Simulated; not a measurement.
Reaction (formal exchange of groups at the Si–O bond): `C[Si](O)(F)Cl` + `CCOC(O)F` → `CCO[Si](C)(F)Cl` + `OC(O)F`

Computed with an electronic-structure code on PBE0-D4/def2-TZVP structures; ΔE is electronic, products minus reactants. CCSD(T)/CBS is the MP2 limit (def2-TZVPP, def2-QZVPP) plus CCSD(T) − MP2 in def2-TZVPP, frozen cores. DFT in def2-TZVPP. Each species was taken in one conformer, which may not be the lowest.

(1) Is it downhill or uphill in electronic energy at CCSD(T)/CBS, and by how much? (Best estimate.)

(2) What do these levels give: ωB97X-V, PBE0, MP2/def2-TZVPP, HF/def2-QZVPP, SCS-MP2/def2-QZVPP, MP2/CBS(def2)? (Estimate.)

Largest T1 diagnostic among the species: 0.011.

Answers

(1) The program gave: Uphill: ΔE = +4.9 kJ/mol.

(2) Computed: ωB97X-V 5.4, PBE0 6.3, MP2/def2-TZVPP 5.1, HF/def2-QZVPP 2.3, SCS-MP2/def2-QZVPP 4.0, MP2/CBS(def2) 4.9 kJ/mol.

Wall-clock times of runs on species here: PBE0-D4/def2-TZVP vibrational analysis (2 runs), 60 s to 1.8 min each. They ran on 2 to 4 threads of Arm Neoverse V1 (where recorded). Some shared hosts; development build.
